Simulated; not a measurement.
Question: The mean radii <r> (bohr) of the occupied orbitals of an atom or ion are listed with their occupations. All-electron calculation, scalar-relativistic Kohn-Sham, LDA (Slater exchange, Perdew-Zunger correlation), spin-polarised, spherical densities, finite nucleus; Fermi nuclear charge, rms radius of each element as measured or else 0.836 A^(1/3) + 0.57 fm. Program: a radial shooting solver on a logarithmic mesh with Libxc functionals.

| orbital | occ. | <r> |
|---|---|---|
| 1s up | 1 | 0.01555 |
| 1s down | 1 | 0.01555 |
| 2s up | 1 | 0.06543 |
| 2s down | 1 | 0.06543 |
| 2p up | 3 | 0.05969 |
| 2p down | 3 | 0.05969 |
| 3s up | 1 | 0.1689 |
| 3s down | 1 | 0.1689 |
| 3p up | 3 | 0.1712 |
| 3p down | 3 | 0.1712 |
| 3d up | 5 | 0.1552 |
| 3d down | 5 | 0.1552 |
| 4s up | 1 | 0.3704 |
| 4s down | 1 | 0.3704 |
| 4p up | 3 | 0.3957 |
| 4p down | 3 | 0.3957 |
| 4d up | 5 | 0.4145 |
| 4d down | 5 | 0.4145 |
| 4f up | 7 | 0.4290 |
| 4f down | 7 | 0.4290 |
| 5s up | 1 | 0.8086 |
| 5s down | 1 | 0.8086 |
| 5p up | 3 | 0.9202 |
| 5p down | 3 | 0.9196 |
| 5d up | 5 | 1.172 |
| 5d down | 5 | 1.166 |
| 6s up | 1 | 1.974 |
| 6s down | 1 | 1.961 |
| 6p up | 2 | 2.463 |

Name the element and its charge. Open shells, if any, are filled with parallel spins first.

Answer: Z = 84, polonium, charge +2: Po2+ in [Hg] 6p2. The 1s radius gives Z: for a bare nucleus <r> = (2 gamma + 1)/(2Z) with gamma = sqrt(1 - (Z/c)^2), 0.01536 bohr for Z = 84, and screening makes it slightly larger (0.01555 here). The occupations add up to 82, and the charge is Z minus that.

Timing: the calculation behind this took 0.35 s on one thread (processor not recorded).
